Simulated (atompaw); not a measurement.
# Plane-wave convergence, PAW (atompaw) potential for hydrogen

- Element: hydrogen (H)
- Generator: atompaw 4.2.0.5
- Type: PAW
- Functional: PBE
- Relativity: scalar-relativistic
- Frozen core: none
- Valence charge: 1
- Reference configuration: 1s1
- Partial waves: 1s (bound): rc 1.45 bohr; 1s channel at 0.6 Ry: rc 1.45 bohr; 2p channel at 0.35 Ry: rc 1.45 bohr; 2p channel at 2.8 Ry: rc 1.45 bohr
- Local potential: troulliermartins scheme with l = 2 at 0 Ry, radius 1.05 bohr
- Core correction: none
- Augmentation charge: sinc compensation charge, radius 1.05 bohr; PAW radius 1.45 bohr; waves and projectors: custom rrkj gramschmidtortho

The pseudo-atom Hamiltonian at the reference potential is diagonalised in spherical Bessel functions j_l(qr) that vanish at 20 bohr, with q² up to the cutoff. All-electron valence levels (Ry): 1s -0.4772.

Problem. How do the lowest levels (Ry) of each channel move with the cutoff, and are there ghosts?

Solution.

| cutoff (Ry) | s #1 | s #2 | p #1 | p #2 | d #1 | d #2 | f #1 | Σ f·Δε (mRy) |
| --- | --- | --- | --- | --- | --- | --- | --- | --- |
| 8 | -0.4312 | 0.0124 | 0.0293 | 0.0998 | 0.0770 | 0.1845 | 0.1190 | 46.1 |
| 10 | -0.4502 | 0.0113 | 0.0293 | 0.0998 | 0.0770 | 0.1845 | 0.1190 | 27.0 |
| 12 | -0.4638 | 0.0106 | 0.0293 | 0.0998 | 0.0770 | 0.1845 | 0.1190 | 13.4 |
| 15 | -0.4717 | 0.0101 | 0.0293 | 0.0998 | 0.0770 | 0.1845 | 0.1190 | 5.6 |
| 18 | -0.4761 | 0.0099 | 0.0293 | 0.0998 | 0.0770 | 0.1845 | 0.1190 | 1.1 |
| 21 | -0.4769 | 0.0098 | 0.0293 | 0.0998 | 0.0770 | 0.1845 | 0.1190 | 0.3 |
| 25 | -0.4771 | 0.0098 | 0.0293 | 0.0998 | 0.0770 | 0.1845 | 0.1190 | 0.1 |
| 30 | -0.4772 | 0.0098 | 0.0293 | 0.0998 | 0.0770 | 0.1845 | 0.1190 | 0.0 |
| 400 | -0.4772 | 0.0098 | 0.0293 | 0.0998 | 0.0770 | 0.1845 | 0.1190 | 0.0 |

Result: no extra level below or beside the all-electron valence levels (s, p, d, f tested); 10 mRy is reached at 15 Ry and 1 mRy at 21 Ry.

Timing: the atompaw run behind this took 0.38 s on one thread (processor not recorded).
